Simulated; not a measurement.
Intended: C2H7S, charge +1, singlet, geometry from GFN2-xTB, B3LYP/def2-SVP.

The input:
Input:
```yaml
crystal:
  periodic: [false, false, false]
  atoms:
    - {symbol: C, position_ang: [-0.11110787, 1.39730467, -0.53138148]}
    - {symbol: S, position_ang: [0.19691423, 0.00535497, 0.59144365]}
    - {symbol: C, position_ang: [-0.09779125, -1.40608199, -0.51043303]}
    - {symbol: H, position_ang: [-0.14836913, 2.30887968, 0.05988448]}
    - {symbol: H, position_ang: [0.72614240, 1.46099414, -1.22229824]}
    - {symbol: H, position_ang: [-1.04014948, 1.26328669, -1.07668782]}
    - {symbol: H, position_ang: [-0.12643319, -2.30903220, 0.09439206]}
    - {symbol: H, position_ang: [-1.02802536, -1.28905959, -1.05761529]}
    - {symbol: H, position_ang: [0.74007530, -1.47213292, -1.20038030]}
    - {symbol: H, position_ang: [-1.02047342, 0.00404859, 1.19049374]}
basis:
  gaussian:
    orbitals: def2-SVP
hamiltonian:
  xc: b3lyp
total_charge: 1
magnetization: {spin_polarized: true, initial_magnetization: 1}
```

It wrote (shortened):

```
Error: a molecule whose nuclei and cores have a total charge of 35 cannot have a net charge of 1 together with 1 unpaired electrons
```

Question: Diagnose this run.

Answer: initial_magnetization was given the multiplicity, not the unpaired electrons. The program stops before any SCF cycle: `Error: a molecule whose nuclei and cores have a total charge of 35 cannot have a net charge of 1 together with 1 unpaired electrons`. Mend: 0.
```diff
 total_charge: 1
-magnetization: {spin_polarized: true, initial_magnetization: 1}
```
The mended run converges to -478.16778 Eh.
